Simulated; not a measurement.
Calculated with an electronic-structure code (gas phase, PBE0-D4/def2-TZVP geometries, no zero-point term in ΔE). CBS: MP2 limit from def2 TZ/QZ plus the TZ coupled-cluster correction, frozen cores. This one scheme is used for every species. Double bonds are as drawn, so ΔE can hold a change between cis and trans. DFT in def2-TZVPP. B3LYP here is the variant with VWN-RPA as its local correlation; programs differ in this. HSE06 is defined as in plane-wave codes. One conformer a species, not always the lowest.

`N/C=C/[CH2][AlH2]` + `C#CC#C` → `C#CC#[C][AlH2]` + `C/C=C/N`  (formal exchange of groups at the Al–C bond)

`N/C=C/[CH2][AlH2]`:

```xyz
13

N    -1.863    0.850    0.910
C    -0.998   -0.028    0.300
C     0.281   -0.275    0.679
C     1.200   -1.236    0.001
Al    1.151    0.223   -1.316
H    -1.446    1.539    1.515
H    -2.591    1.229    0.327
H    -1.456   -0.636   -0.476
H     0.700    0.352    1.465
H     2.099   -1.434    0.576
H     0.724   -2.161   -0.318
H     2.049    1.519   -1.124
H     0.150    0.058   -2.539
```

`C#CC#C`:

```xyz
6

C    -1.862    0.290   -0.087
C    -0.673    0.105   -0.031
C     0.673   -0.105    0.031
C     1.862   -0.290    0.087
H    -2.913    0.454   -0.136
H     2.913   -0.454    0.136
```

`C#CC#[C][AlH2]`:

```xyz
8

C     2.275   -0.073   -2.155
C     1.400   -0.044   -1.326
C     0.412   -0.012   -0.390
C    -0.473    0.016    0.448
Al   -1.855    0.060    1.758
H     3.046   -0.099   -2.888
H    -2.709    1.379    1.909
H    -2.095   -1.225    2.644
```

`C/C=C/N`:

Z-matrix (Å, degrees):
```
C
C 1 1.491
H 1 1.095 2 111.8
H 1 1.093 2 111.1 3 120.3
H 1 1.096 2 111.9 3 -119.6
C 2 1.332 1 123.9 3 -122.5
H 2 1.089 1 117.3 3 58.7
N 6 1.389 2 126.6 1 -174.5
H 6 1.088 2 119.6 1 1.1
H 8 1.009 6 114.6 2 -16.9
H 8 1.007 6 114.7 2 -147.8
```

| level | ΔE (kJ/mol) | difference from CCSD(T)/CBS |
| --- | --- | --- |
| PBE-D4 | -43.7 | 14.8 |
| B3LYP-D4 | -60.5 | -2.0 |
| CAM-B3LYP-D4 | -60.2 | -1.7 |
| HSE06 | -50.5 | 8.0 |
| HF/def2-TZVPP | -87.7 | -29.2 |
| MP2/def2-TZVPP | -57.1 | 1.4 |
| CCSD(T)/def2-TZVPP | -59.9 | -1.4 |
| HF/CBS(def2) | -87.7 | -29.2 |
| MP2/CBS(def2) | -55.8 | 2.7 |
| CCSD/CBS(def2) | -62.6 | -4.1 |
| CCSD(T)/CBS | -58.5 | 0 |

Largest T1 diagnostic among the species: 0.014.

In def2-TZVPP, CCSD(T) changes the Hartree–Fock value by +27.8 kJ/mol (the triples alone add +4.1 kJ/mol) and MP2 changes it by +30.6 kJ/mol. At CCSD(T), def2-SVP lies −5.1 kJ/mol from the extrapolated value and def2-TZVPP −1.4 kJ/mol.

CCSD(T)/CBS has its own doubt, a few kJ/mol and more with outer-core shells, so smaller differences from it don't rank the levels.

Wall times of runs on species here (6 to 13 atoms): PBE-D4/def2-TZVPP single point (4 runs), 0.8 to 4.2 s each; PBE0-D4/def2-TZVPP single point (4 runs), 0.85 to 4.7 s each; CCSD(T)/def2-SVP single point (4 runs), 0.7 to 5.5 s each; B3LYP-D4/def2-TZVPP single point (4 runs), 1.1 to 8 s each; CCSD(T)/def2-TZVPP single point (4 runs), 9 s to 2.2 min each; PBE0-D4/def2-TZVP vibrational analysis (4 runs), 24 s to 3.7 min each. They ran on 2 to 4 threads of Arm Neoverse N1 or Arm Neoverse V1 (where recorded). Some hosts were shared, so the times are rough. The program was a development build.
